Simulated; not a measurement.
Cm+, configuration [Rn] 5f8 6f1 (not the ground configuration). Method: Dirac Kohn-Sham, PBEsol, spin-unpolarised, spherical densities, point nucleus; open shells are shared between the two j in proportion to 2j + 1; computed with a radial shooting solver on a logarithmic mesh with Libxc functionals.

Unscreened Slater integrals over Kohn-Sham orbitals (eV). Large and small components are both included.

integral,value
"F0(6f7/2,6f7/2)",2.7744
"F2(6f7/2,6f7/2)",1.5649
"F4(6f7/2,6f7/2)",1.0531
"F6(6f7/2,6f7/2)",0.78213
"F0(6f7/2,6f5/2)",2.7798
"F2(6f7/2,6f5/2)",1.5665
"F4(6f7/2,6f5/2)",1.0534
"G2(6f7/2,6f5/2)",1.5664
"G4(6f7/2,6f5/2)",1.0534
"G6(6f7/2,6f5/2)",0.78216
"F0(6f7/2,5f7/2)",3.4853
"F2(6f7/2,5f7/2)",0.20412
"F4(6f7/2,5f7/2)",0.054679
"F6(6f7/2,5f7/2)",0.030696
"G0(6f7/2,5f7/2)",0.046965
"G2(6f7/2,5f7/2)",0.044235
"G4(6f7/2,5f7/2)",0.032052
"G6(6f7/2,5f7/2)",0.024293
"F0(6f7/2,5f5/2)",3.4871
"F2(6f7/2,5f5/2)",0.19366
"F4(6f7/2,5f5/2)",0.051683
"G2(6f7/2,5f5/2)",0.043637
"G4(6f7/2,5f5/2)",0.031450
"G6(6f7/2,5f5/2)",0.023819
"F0(6f5/2,6f5/2)",2.7853
"F2(6f5/2,6f5/2)",1.5681
"F4(6f5/2,6f5/2)",1.0539
"F0(6f5/2,5f7/2)",3.4956
"F2(6f5/2,5f7/2)",0.20172
"F4(6f5/2,5f7/2)",0.051578
"G2(6f5/2,5f7/2)",0.038479
"G4(6f5/2,5f7/2)",0.028136
"G6(6f5/2,5f7/2)",0.021380
"F0(6f5/2,5f5/2)",3.4971
"F2(6f5/2,5f5/2)",0.19082
"F4(6f5/2,5f5/2)",0.048303
"G0(6f5/2,5f5/2)",0.039395
"G2(6f5/2,5f5/2)",0.037517
"G4(6f5/2,5f5/2)",0.027323
"F0(5f7/2,5f7/2)",19.281
"F2(5f7/2,5f7/2)",9.3505
"F4(5f7/2,5f7/2)",6.0314
"F6(5f7/2,5f7/2)",4.4021
"F0(5f7/2,5f5/2)",19.602
"F2(5f7/2,5f5/2)",9.5229
"F4(5f7/2,5f5/2)",6.1488
"G2(5f7/2,5f5/2)",9.5099
"G4(5f7/2,5f5/2)",6.1422
"G6(5f7/2,5f5/2)",4.4857
"F0(5f5/2,5f5/2)",19.937
"F2(5f5/2,5f5/2)",9.7118
"F4(5f5/2,5f5/2)",6.2794

The run behind this took 0.28 s of wall time on one thread (processor not recorded).
